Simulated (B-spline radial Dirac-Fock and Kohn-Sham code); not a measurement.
The computed values come from a radial finite-basis atomic code: configuration-average Dirac-Fock orbitals.

Q: This computed X-ray form factor belongs to an atom or ion in its tabulated ground configuration. Which?

```csv
sin θ/λ (Å⁻¹),f₀
0.05,89.365
0.15,84.716
0.25,77.280
0.3,73.250
0.6,53.656
1.1,35.650
1.4,28.894
4,9.922
5,7.263
```

A: Cf⁸⁺, with 90 electrons in [Rn] 5f4. f₀ tends to the number of electrons as s goes to zero, which the first rows give only roughly, and the rate of fall reflects the nuclear charge, 98.

Q: This computed X-ray form factor belongs to an atom or ion in its tabulated ground configuration. Which?

```csv
sin θ/λ (Å⁻¹),f₀
0.15,96.470
0.2,91.845
0.35,77.512
0.45,69.216
0.6,59.175
1.1,39.516
1.6,29.173
4,11.312
5,8.723
```

A: Bh³⁺, with 104 electrons in [Rn] 5f14 6d4. f₀ tends to the number of electrons as s goes to zero, which the first rows give only roughly, and the rate of fall reflects the nuclear charge, 107.

Q: This computed X-ray form factor belongs to an atom or ion in its tabulated ground configuration. Which?

```tsv
sin θ/λ (Å⁻¹)	f₀
0.2	11.959
0.3	11.909
0.35	11.877
0.4	11.839
1.2	10.711
3	7.192
3.5	6.409
4	5.714
5	4.512
```

A: Lu⁵⁹⁺, with 12 electrons in [Ne] 3s2. f₀ tends to the number of electrons as s goes to zero, which the first rows give only roughly, and the rate of fall reflects the nuclear charge, 71.

Q: This computed X-ray form factor belongs to an atom or ion in its tabulated ground configuration. Which?

| sin θ/λ (Å⁻¹) | f₀ |
| --- | --- |
| 0.1 | 6.997 |
| 0.12 | 6.996 |
| 0.16 | 6.993 |
| 0.23 | 6.986 |
| 0.32 | 6.972 |
| 0.37 | 6.963 |
| 0.44 | 6.947 |
| 0.52 | 6.927 |
| 1.01 | 6.729 |

A: Er⁶¹⁺, with 7 electrons in [He] 2s2 2p3. f₀ tends to the number of electrons as s goes to zero, which the first rows give only roughly, and the rate of fall reflects the nuclear charge, 68.

Q: This computed X-ray form factor belongs to an atom or ion in its tabulated ground configuration. Which?

```csv
sin θ/λ (Å⁻¹),f₀
0.08,5.999
0.12,5.998
0.15,5.997
0.36,5.981
0.45,5.970
1.33,5.744
1.66,5.609
2.07,5.408
4.98,3.564
```

A: Hg⁷⁴⁺, with 6 electrons in [He] 2s2 2p2. f₀ tends to the number of electrons as s goes to zero, which the first rows give only roughly, and the rate of fall reflects the nuclear charge, 80.
